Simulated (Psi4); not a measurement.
H2N, charge -1, singlet, geometry from GFN2-xTB (a state made from the parent by changing its charge) (a gas-phase anion, which may not be bound at this level). Base run: Psi4 1.11 with CAM-B3LYP/STO-3G.

Geometry (Å):
```xyz
3

N      0.0083     0.1442     0.0360
H     -0.8390    -0.4569    -0.1306
H      0.7808    -0.5525    -0.1215
```
Charge -1, spin multiplicity 1.
All else is at Psi4's defaults (density fitting).

The base run was repeated with changes; each row names its change, and settings that it needs were set with it.

```tsv
change	E (Eh)
base	-54.88087
functional = bp86	(withheld)
functional = mn15	-54.61517
functional = m06	(withheld)
functional = b97m-v	-54.91824
functional = r2scan	-54.88606
functional = dsd-pbep86	(withheld)
functional = wb97x-v	-54.90018
functional = tpss	-54.92990
functional = x3lyp	-54.88641
functional = m06-l	-54.89725
functional = pbe0	-54.85263
functional = wb97x	(withheld)
```

Fill in the missing entries.


- functional = bp86, E (Eh): -54.91085
- functional = m06, E (Eh): -54.85924
- functional = dsd-pbep86, E (Eh): -54.73474
- functional = wb97x, E (Eh): -54.90531

Totals shift with the method and basis; they matter in differences.

A gas-phase anion may not be bound at this level; its values then depend on the basis.
